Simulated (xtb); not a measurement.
xtb input (GFN2-xTB):

```bash
xtb mol.xyz --gfn 2 --ohess tight --chrg 0 --uhf 1
```
mol.xyz:
```
9

O      2.16924902     0.52937277    -0.78615898
C      0.90586643     0.62958878    -0.36199632
C      0.03373838     1.63941428    -0.42722266
C     -1.29652032     1.49572384    -0.03645296
C     -1.59141110     0.23353425     0.35077140
Se    -0.12196621    -0.93922802     0.23417709
H      2.65642488    -0.04454722    -0.19174699
H     -2.04154935     2.31000712    -0.05729305
H     -2.50745760    -0.16496359     0.72559291
```

End of the output:

```
optimized geometry written to: xtbopt.xyz

           -------------------------------------------------
          | TOTAL ENERGY              -17.195192074635 Eh   |
          | TOTAL ENTHALPY            -17.134215483016 Eh   |
          | TOTAL FREE ENERGY         -17.173108045020 Eh   |
          | GRADIENT NORM               0.000059340644 Eh/α |
          | HOMO-LUMO GAP               2.774497694377 eV   |
           -------------------------------------------------

------------------------------------------------------------------------
------------------------------------------------------------------------
 total:
 SCF:
 ANC optimizer:
 analytical hessian:
```
